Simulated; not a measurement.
Several starts with the same atoms were relaxed. SnH4, drawn as [SnH4]. Multiplicity 1 throughout.

Atoms are numbered as in this geometry, which each start damages in one way:

```xyz
5

Sn    -0.0001     0.0046     0.0026
H     -1.0813     1.1244    -0.4817
H      0.2108    -1.0898    -1.1917
H     -0.5626    -0.7679     1.3338
H      1.4333     0.7286     0.3370
```
Charge 0, spin multiplicity 1.

Method: frozen-core CCSD(T)/def2-TZVP with def2 ECPs, restricted as run.

|  | start | first stationary point | final structure | point group | ΔE (kcal/mol) |
|---|---|---|---|---|---|
| A | bond Sn1-H3 stretched by 0.5 A | minimum | same bonds | Td | 0.0 |
| B | all coordinates scaled by 1.25 | minimum | same bonds | Td | 0.0 |
| C | all coordinates scaled by 0.88 | minimum | same bonds | Td | 0.0 |
| D | bond Sn1-H5 stretched by 0.5 A | minimum | same bonds | Td | 0.0 |

ΔE is the electronic energy of the final structure above the lowest one found. Bonds are judged by distance (1.2 times the sum of covalent radii, 1.32 for bridging hydrogen, 1.5 where pieces are held stiffly; atoms across a flat four-ring of two O, N, S or halogen bridges, and doubly bridged s-block atoms, are not joined). A few starts can't show that the lowest structure is among them.
Frozen orbitals beyond the core potentials: 4.
